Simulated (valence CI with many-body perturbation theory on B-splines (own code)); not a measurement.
## Level structure of Cf LXXXVI

Computed by valence CI with perturbative core correlation (CI+MBPT): three valence electrons over a frozen Dirac-Fock core [Ne], radial functions for each j: 9 s, 9 p, 8 d, 6 f, 3 g, 1 h, with the one-electron correlation potential Σ1, the two-electron term Σ2, the three-electron term Σ3, Breit, model QED; selected CI, second order for the rest, scaled by the run's own slope (own B-spline code, finite nucleus).

The last digits are not significant, and no measured levels were compared; by estimate large intervals hold to a few tenths of a per cent, small ones and those within an open d or f shell to about a per cent.

Levels 1 to 33 of 33, with energies above the lowest level, (3s^2 3p1/2) J=1/2. "Leading %" is the weight of the configuration and term that name the level; weights of strongly mixed levels are sums over their largest components and can fall short, so below about 35 % the name and the second component can differ from the true leading terms, or belong to a minority configuration. In the jj column 3d3/2^4 stands for four electrons in 3d with j = 3/2. Lifetimes count E1, E2, E3, M1 and M2 decay at the calculated energies, and are blank where another channel may lead or the interval is too uncertain; long ones can be off by a factor of two.

```
No.  Configuration  Term    J  E (Ry)  Leading %  Lifetime      g   Second component              Leading jj
  1         3s2 3p   2P°  1/2    0.00        100            0.628                         3s^2 3p1/2 (100 %)
  2         3s 3p2    4P  1/2   19.96         47   11.5 ps  2.010     32 % 3s 3p2 2S      3s 3p1/2^2 (100 %)
  3         3s2 3p   2P°  3/2  107.30         99   34.8 ps  1.308                          3s^2 3p3/2 (99 %)
  4         3s 3p2    4P  3/2  123.79         86   3.91 ps  1.583     11 % 3s 3p2 2D   3s 3p1/2 3p3/2 (98 %)
  5         3s 3p2    2D  5/2  125.80         65   28.6 ps  1.310     35 % 3s 3p2 4P   3s 3p1/2 3p3/2 (99 %)
  6         3s 3p2    2D  3/2  127.41         36    180 fs  0.962     32 % 3s2 3d 2D   3s 3p1/2 3p3/2 (67 %)
  7         3s 3p2    2P  1/2  129.00         68   23.8 fs  1.293     32 % 3s 3p2 4P  3s 3p1/2 3p3/2 (100 %)
  8         3s2 3d    2D  3/2  132.58         66   16.7 fs  0.841     21 % 3s 3p2 2D       3s^2 3d3/2 (66 %)
  9       3s 3p 3d   4F°  3/2  145.69         64   6.25 ps  0.615  13 % 3s 3p 3d 2D°   3s 3p1/2 3d3/2 (90 %)
 10            3p3   2P°  3/2  147.82         31    276 fs  1.141       18 % 3p3 2D°    3p1/2^2 3p3/2 (63 %)
 11       3s 3p 3d   4F°  5/2  147.88         37   16.6 ps  0.993  37 % 3s 3p 3d 2F°  3s 3p1/2 3d3/2 (100 %)
 12       3s 3p 3d   4D°  1/2  150.92         53   31.6 fs  0.413  41 % 3s 3p 3d 2P°  3s 3p1/2 3d3/2 (100 %)
 13       3s 3p 3d   4D°  3/2  152.34         23   17.2 fs  1.254  21 % 3s 3p 3d 2P°   3s 3p1/2 3d3/2 (73 %)
 14         3s2 3d    2D  5/2  152.95         99    769 fs  1.178                          3s^2 3d5/2 (99 %)
 15         3p2 3d    2D  3/2  169.75         43   3.34 ps  0.770     32 % 3p2 3d 4F    3p1/2^2 3d3/2 (99 %)
 16       3s 3p 3d   4P°  5/2  169.84         38    799 fs  1.339  32 % 3s 3p 3d 4D°  3s 3p1/2 3d5/2 (100 %)
 17       3s 3p 3d   2F°  7/2  171.52         41    925 fs  1.215  36 % 3s 3p 3d 4F°  3s 3p1/2 3d5/2 (100 %)
 18       3s 3p 3d   2F°  5/2  172.60         50    849 fs  1.023  24 % 3s 3p 3d 2D°  3s 3p1/2 3d5/2 (100 %)
 19       3s 3p 3d   2P°  3/2  172.90         39    401 fs  1.113  31 % 3s 3p 3d 2D°   3s 3p1/2 3d5/2 (98 %)
 20         3p2 3d    2D  5/2  193.51         37    781 fs  1.178     18 % 3p2 3d 4D    3p1/2^2 3d5/2 (99 %)
 21         3s 3p2    4P  5/2  232.23         65   99.2 fs  1.432     35 % 3s 3p2 2D      3s 3p3/2^2 (100 %)
 22         3s 3p2    2S  1/2  236.25         67   32.6 fs  1.943     20 % 3s 3p2 4P       3s 3p3/2^2 (99 %)
 23         3s 3p2    2P  3/2  237.01         58   16.1 fs  1.178     32 % 3s 3p2 2D       3s 3p3/2^2 (99 %)
 24            3p3   2D°  5/2  252.94         46   81.8 fs  1.190  21 % 3s 3p 3d 4D°   3s 3p3/2 3d3/2 (54 %)
 25            3p3   4S°  3/2  254.04         39   31.0 fs  1.413       32 % 3p3 2D°    3p1/2 3p3/2^2 (71 %)
 26       3s 3p 3d   4P°  1/2  255.23         74   39.0 fs  2.056       12 % 3p3 2P°   3s 3p3/2 3d3/2 (88 %)
 27       3s 3p 3d   4D°  3/2  255.43         36   21.4 fs  1.234  22 % 3s 3p 3d 4P°   3s 3p3/2 3d3/2 (79 %)
 28       3s 3p 3d   2F°  7/2  256.01         47   43.6 fs  1.187  42 % 3s 3p 3d 4F°   3s 3p3/2 3d3/2 (99 %)
 29            3p3   2P°  1/2  256.06         62   30.6 fs  0.705  17 % 3s 3p 3d 2P°    3p1/2 3p3/2^2 (62 %)
 30            3p3   2D°  5/2  256.47         34   20.5 fs  1.127  23 % 3s 3p 3d 4F°   3s 3p3/2 3d3/2 (64 %)
 31       3s 3p 3d   2D°  3/2  259.37         55   14.3 fs  1.006  16 % 3s 3p 3d 4P°   3s 3p3/2 3d3/2 (91 %)
 32       3s 3p 3d   2F°  5/2  260.49         50   12.0 fs  0.993       18 % 3p3 2D°   3s 3p3/2 3d3/2 (81 %)
 33       3s 3p 3d   2P°  1/2  261.40         51   11.2 fs  0.615       25 % 3p3 2P°   3s 3p3/2 3d3/2 (74 %)
```

The ionisation energy to 3s2 1S_0 of the next ion comes out as 13659 eV (NIST: 13660 ± 220 eV (theoretical)). All 33 levels together are meant to be complete up to 269.74 Ry.

The calculation behind this took 16 s (wall time) on one thread of Arm Neoverse V1. The host was shared, so the time is rough.
